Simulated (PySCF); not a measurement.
Members of one series of related molecules.

All values: PBE0/pcSseg-1 (PySCF) at GFN2-xTB geometries, gas phase, one conformer each.

Problem. Rank by LUMO energy, highest first.
A. `Cc1pcpcp1`
B. `CC1=PC([SiH3])=PC=P1`
C. `COC(=O)c1pcpc(C)p1`
D. `Cc1pcpc(C#N)p1`

Solution. A (-2.49 eV), B (-2.68 eV), C (-3.00 eV), D (-3.36 eV).

Problem. Rank by the lowest Hirshfeld charge on any atom, lowest value first.
A. `Cc1pcpc([SiH3])p1`
B. `COC(=O)C1=PC=PC(C)=P1`
C. `Cc1pc(pcp1)SC`

Solution. B (-0.255 e), A (-0.209 e), C (-0.170 e).

Problem. Rank by the highest Hirshfeld charge on any atom, lowest value first.
A. `Cc1pcpcp1`
B. `Cc1pcpc([SiH3])p1`
C. `Cc1pcpc(C#N)p1`
D. `COC(c1pcpc(C)p1)=O`
E. `CSC1=PC=PC(C)=P1`

Solution. E (+0.097 e), A (+0.118 e), C (+0.166 e), D (+0.180 e), B (+0.286 e).

All values together:

```json
{"SMILES": "Cc1pcpcp1", "formula": "C4H5P3", "μ (D)": "0.73", "HOMO (eV)": "-7.37", "LUMO (eV)": "-2.49", "lowest IAO charge (e)": "-0.635 (C)", "highest IAO charge (e)": "+0.445 (P)", "lowest Hirshfeld charge (e)": "-0.172 (C)", "highest Hirshfeld charge (e)": "+0.118 (P)"}
{"SMILES": "Cc1pcpc(C#N)p1", "formula": "C5H4NP3", "μ (D)": "5.04", "HOMO (eV)": "-7.83", "LUMO (eV)": "-3.36", "lowest IAO charge (e)": "-0.635 (C)", "highest IAO charge (e)": "+0.495 (P)", "lowest Hirshfeld charge (e)": "-0.214 (N)", "highest Hirshfeld charge (e)": "+0.166 (P)"}
{"SMILES": "CSc1pcpc(C)p1", "formula": "C5H7P3S", "μ (D)": "0.93", "HOMO (eV)": "-6.31", "LUMO (eV)": "-2.40", "lowest IAO charge (e)": "-0.618 (C)", "highest IAO charge (e)": "+0.395 (P)", "lowest Hirshfeld charge (e)": "-0.170 (C)", "highest Hirshfeld charge (e)": "+0.097 (P)"}
{"SMILES": "Cc1pcpc([SiH3])p1", "formula": "C4H7P3Si", "μ (D)": "0.92", "HOMO (eV)": "-7.35", "LUMO (eV)": "-2.68", "lowest IAO charge (e)": "-0.743 (C)", "highest IAO charge (e)": "+0.612 (Si)", "lowest Hirshfeld charge (e)": "-0.209 (C)", "highest Hirshfeld charge (e)": "+0.286 (Si)"}
{"SMILES": "COC(=O)c1pcpc(C)p1", "formula": "C6H7O2P3", "μ (D)": "1.27", "HOMO (eV)": "-7.43", "LUMO (eV)": "-3.00", "lowest IAO charge (e)": "-0.638 (C)", "highest IAO charge (e)": "+0.508 (C)", "lowest Hirshfeld charge (e)": "-0.255 (O)", "highest Hirshfeld charge (e)": "+0.180 (C)"}
```

Conformers: `[CH3:1][S:2][c:3]1[p:4][cH:5][p:6][c:7]([CH3:8])[p:9]1` with C1–S2–C3–P4 0°; `[CH3:1][O:2][C:3](=[O:4])[c:5]1[p:6][cH:7][p:8][c:9]([CH3:10])[p:11]1` with C1–O2–C3–O4 -1°, O2–C3–C5–P6 -1°.

Time and hardware: 5 timed runs behind this (PBE0/pcSseg-1 NMR shielding; inputs of 12 to 18 atoms) took 19 to 94 s of wall time each (median 48 s), on one thread of Arm Neoverse V1 or Arm Neoverse V2 (where recorded). Some hosts were shared with other jobs.
